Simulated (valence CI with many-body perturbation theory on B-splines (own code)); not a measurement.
Results of a calculation; reference values are marked as such.
## Og⁴⁷⁺: what the settings do

Level of theory: configuration interaction combined with many-body perturbation theory (CI+MBPT): three valence electrons over a frozen Dirac-Fock core [Xe] 4f14, radial functions for each j: 6 s, 6 p, 5 d, 5 f, 1 g, with the one-electron correlation potential Σ1 (screened to all orders), the two-electron term Σ2, the three-electron term Σ3, Breit, model QED; selected single and double excitations, second order for the rest, scaled by the run's own slope (own B-spline code, finite nucleus).

The last digits are not significant, and no measured levels were compared; by estimate large intervals hold to a few tenths of a per cent, small ones and those within an open d or f shell to about a per cent. The list stops below the first excitations out of the core. Only levels of the ground parity were solved; by the run's estimate the other parity begins above the list, which can be wrong where configurations are misplaced. The start configuration was taken from a lighter ion of the sequence.

The reference run has the lowest level (5d3/2^3) J=3/2 and an ionisation energy of 1932.56 eV. Its largest variational space holds 2227 state functions.

Levels are named by their leading jj configuration (3d3/2^4 stands for four electrons in 3d with j = 3/2), which in mixed levels can hold well under half, so a name can repeat and another be missing. Letters in brackets count levels of one name in rising energy.

Changed runs:
A. correlating orbitals by l 3 3 3 3 1 → 4 5 5 0 2; QED terms on → off
B. averaging of valence orbitals over low configurations on → off
C. cutoff of virtual states (hartree) 27848 → 4170; natural orbitals for correlation on → off
D. box radius (bohr) 3.926 → 0.45 (bad on purpose)

Excitation energies of the reference run in cm⁻¹, and shifts in cm⁻¹:

| Level | Reference | A | B | C |
| --- | --- | --- | --- | --- |
| (5d3/2^2 5d5/2) J=5/2 [a] | 427099 | -874 | +26 | -198 |
| (5d3/2^2 5d5/2) J=3/2 | 441621 | -866 | +21 | -147 |
| (5d3/2^2 5d5/2) J=1/2 | 458046 | -857 | +14 | -85 |
| (5d3/2^2 5d5/2) J=9/2 | 458158 | -880 | +23 | -103 |
| (5d3/2^2 5d5/2) J=7/2 | 459301 | -869 | +21 | -97 |
| (5d3/2^2 5d5/2) J=5/2 [b] | 527526 | -801 | -14 | +124 |
| (5d3/2 5d5/2^2) J=7/2 [a] | 879583 | -1723 | +38 | -265 |
| (5d3/2 5d5/2^2) J=9/2 | 896215 | -1731 | +37 | -229 |
| (5d3/2 5d5/2^2) J=3/2 [a] | 906584 | -1678 | +25 | -142 |
| (5d3/2 5d5/2^2) J=1/2 | 915329 | -1693 | +22 | -106 |
| (5d3/2 5d5/2^2) J=5/2 [a] | 915550 | -1693 | +27 | -162 |
| (5d3/2 5d5/2^2) J=11/2 | 923534 | -1733 | +34 | -147 |
| Ionisation energy (eV) | 1932.56 | -0.15 | +0.0062 | -0.07 |

Run D: It gave no result. The program said: "index 1 is out of bounds for axis 0 with size 1".

Time and hardware: 5 timed runs behind this (1 unconverged or failed) lasted 0.4 to 45 s of wall time each (median 39 s), on one thread of Arm Neoverse V2. The hosts were shared, so the times are rough.
